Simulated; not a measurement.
Reaction (ligand exchange at the Sn–S bond): `C[S][SnH2][Cl]` + NH₃ → `[NH2][SnH2][Cl]` + CH₃SH

Isolated molecules relaxed with PBE0-D4/def2-TZVP; ΔE leaves out vibrations. CCSD(T)/CBS is the MP2 limit (def2-TZVPP, def2-QZVPP) plus CCSD(T) − MP2 in def2-TZVPP, frozen cores. This one scheme is used for every species. Functionals use def2-TZVPP. def2 core potentials past Kr. For Sn outer-core shells are correlated without core-valence functions, which leaves a few kJ/mol of doubt a bond. One conformer a species, not always the lowest.

```tsv
level	ΔE (eV)
PBE-D4	0.66
PBE0	0.62
```

Task: What does CCSD(T)/CBS give? (Best estimate.)

Result: Computed: +0.64 eV. The listed levels differ from it by 0.02, -0.02 eV.

Largest T1 diagnostic among the species: 0.012.

In def2-TZVPP, CCSD(T) changes the Hartree–Fock value by +0.04 eV (the triples alone add +0.02 eV) and MP2 changes it by +0.09 eV. The D4 term adds +0.08 eV with B3LYP and +0.04 eV with PBE0; it sums over pairs of atoms, weighted by their polarisabilities, and B3LYP, whose exchange is more repulsive, gets the larger term.

B3LYP here is the variant with VWN-RPA as its local correlation; programs differ in this.

CCSD(T)/CBS has its own doubt, a few kJ/mol and more with outer-core shells, so smaller differences from it don't rank the levels.

Wall-clock times of runs on species here (4 to 9 atoms): PBE0-D4/def2-TZVPP single point (4 runs), 0.35 to 6 s each on 2 to 4 threads; CCSD(T)/def2-QZVPP single point (3 runs), 6.5 to 14 s each on 2 to 4 threads, plus one NVIDIA H100 GPU for one of the runs. They ran on AMD EPYC 7R13 or Intel Xeon 6975P-C (where recorded). Some hosts and some GPUs were shared with other jobs. The program was a development build.
